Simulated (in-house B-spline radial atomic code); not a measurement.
Ionisation energies with and without relativity, with size and susceptibility from the Dirac run. Dirac energy differences include first-order Breit, QED and recoil terms. NIST's values go from ground level to ground level; the uncertainty of those that are theory runs from under 0.1 % in few-electron ions to several per cent in heavy many-electron ones. Computed with an all-electron radial atomic-structure program (B-spline basis): non-relativistic Hartree-Fock and Dirac-Hartree-Fock, averages of the configuration (point nuclei without relativity, finite nuclei with it).

For ions that NIST doesn't list, the configuration is carried over from the isoelectronic series.

```
ion           configuration     configuration after  ionisation non-relativistic (eV)  ionisation Dirac Breit and QED (eV)  tabulated value (eV)    tabulated kind  radius at density 0.001 (bohr)  diamagnetic susceptibility (10⁻⁶ cm³/mol)
  H                     1s1                    bare                            13.606                               13.598              13.59844  tabulated theory                           2.881                                    -2.3759
 Sb       [Kr] 4d10 5s2 5p3       [Kr] 4d10 5s2 5p2                                 ?                                    ?                     ?          measured                               ?                                          ?
 Te       [Kr] 4d10 5s2 5p4       [Kr] 4d10 5s2 5p3                             8.960                                8.923              9.009808          measured                           4.639                                    -49.569
 Sm            [Xe] 4f6 6s2            [Xe] 4f6 6s1                                 ?                                    ?                     ?          measured                               ?                                          ?
 Ho           [Xe] 4f11 6s2           [Xe] 4f11 6s1                             4.665                                4.971                6.0215          measured                           5.241                                    -64.454
 Os       [Xe] 4f14 5d6 6s2       [Xe] 4f14 5d6 6s1                             6.294                                7.487               8.43823          measured                            4.68                                    -53.882
 Rn  [Xe] 4f14 5d10 6s2 6p6  [Xe] 4f14 5d10 6s2 6p5                            10.978                               11.139               10.7485          measured                           4.578                                    -60.582
 Ra                [Rn] 7s2                [Rn] 7s1                             3.907                                4.351              5.278424          measured                           5.572                                    -92.321
 Cf           [Rn] 5f10 7s2           [Rn] 5f10 7s1                             4.349                                5.193              6.281878          measured                           5.193                                     -75.63
 Db       [Rn] 5f14 6d3 7s2       [Rn] 5f14 6d2 7s2                             8.605                                5.425                   6.8  tabulated theory                           4.954                                    -69.823
 Fl  [Rn] 5f14 6d10 7s2 7p2  [Rn] 5f14 6d10 7s2 7p1                                 ?                                    ?                     -                 -                               ?                                          ?
 Mc  [Rn] 5f14 6d10 7s2 7p3  [Rn] 5f14 6d10 7s2 7p2                             6.925                                7.476                     -                 -                           4.924                                     -76.52
 Ts  [Rn] 5f14 6d10 7s2 7p5  [Rn] 5f14 6d10 7s2 7p4                             9.054                               10.089                     -                 -                           4.912                                    -78.082
```

Question: Fill in the row of Sb.

Answer: ionisation non-relativistic (eV): 7.669; ionisation Dirac Breit and QED (eV): 7.624; tabulated value (eV): 8.608389; radius at density 0.001 (bohr): 4.734; diamagnetic susceptibility (10⁻⁶ cm³/mol): -49.711.

Question: Fill in the row of Sm.

Answer: ionisation non-relativistic (eV): 4.451; ionisation Dirac Breit and QED (eV): 4.682; tabulated value (eV): 5.643722; radius at density 0.001 (bohr): 5.372; diamagnetic susceptibility (10⁻⁶ cm³/mol): -71.359.

Question: Fill in the row of Fl.

Answer: ionisation non-relativistic (eV): 5.887; ionisation Dirac Breit and QED (eV): 6.228; radius at density 0.001 (bohr): 4.819; diamagnetic susceptibility (10⁻⁶ cm³/mol): -74.59.

Cost: 50 timed runs behind this took 0.01 to 3.8 s of wall time each (median 0.22 s), on one thread (processor not recorded).
